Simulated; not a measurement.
Born–Oppenheimer molecular dynamics of GaH2OS (5 atoms, charge 0, multiplicity 2). It starts at the highest image of a converged band. Of that band: Neighbouring images differ by up to 1.5 eV, so the band resolves the path poorly. A vibrational analysis at the climbing image gives one clearly imaginary mode, 85i cm⁻¹: a first-order saddle point.

All numbers below come from an electronic-structure code, UKS B3LYP/def2-SVPD.

| Item | Value |
| --- | --- |
| ensemble | NVE (velocity Verlet) |
| time step | 0.5 fs |
| steps asked | 200 |
| starting velocities drawn for | 300 K |
| seed | 5206 |

First frame:

```xyz
5
Properties=species:S:1:pos:R:3
O -0.775 -0.039 -0.673
S -0.789 0.324 1.039
Ga 1.377 0.909 -0.483
H -0.895 -0.995 -0.769
H 1.082 -0.199 0.886
```

(1) What does the run give?

(2) What happens to the structure?

(3) How do temperature and energy run in time?

## Answers

(1) The run went to its last step.

* steps done: 200
* time covered: 100 fs
* mean temperature over the second half: 167 K
* spread of the potential energy over the second half: 2.8 meV per atom
* mean potential energy of the second half above the start: 10.4 meV per atom

The conserved energy stayed within 0.082 meV per atom of its start (net change 0.026 meV per atom), so the integration is sound. The temperature averaged 0.56 of the 300 K drawn at the start: a run that starts near a minimum puts about half its kinetic energy into the potential. A run of 0.1 ps of so small a system gives no equilibrium averages.

(2) The step under study would form S2–H5 and break Ga3–H5. These pairs go: S2–H5 1.95 → 2.54 Å, Ga3–H5 1.79 → 1.76 Å. In the last frame they stand as before the step (other bonds may differ from the relaxed reactants and products). It ends as one piece, GaH2OS. Pairs count as bonded within 1.25 times the sum of covalent radii (0.12 Å more for H–H). Another seed would give other details.

(3) 
```
time (fs)  T (K)  potential energy less start (eV)  conserved less start (meV/atom)
      0.0    300                             0.000                             0.00
      8.0    195                             0.041                             0.03
     16.0    156                             0.056                             0.05
     24.0     86                             0.083                             0.07
     32.0    128                             0.067                             0.06
     40.0    170                             0.051                             0.02
     48.0    212                             0.034                             0.01
     56.0    197                             0.040                             0.03
     64.0    170                             0.051                             0.06
     72.0    138                             0.063                             0.07
     80.0    116                             0.071                             0.04
     88.0    151                             0.058                             0.01
     96.0    222                             0.030                             0.02
```

Time of the run: 14 min on 2 threads of Arm Neoverse V1, with other jobs on the host, peak memory 0.31 GiB.
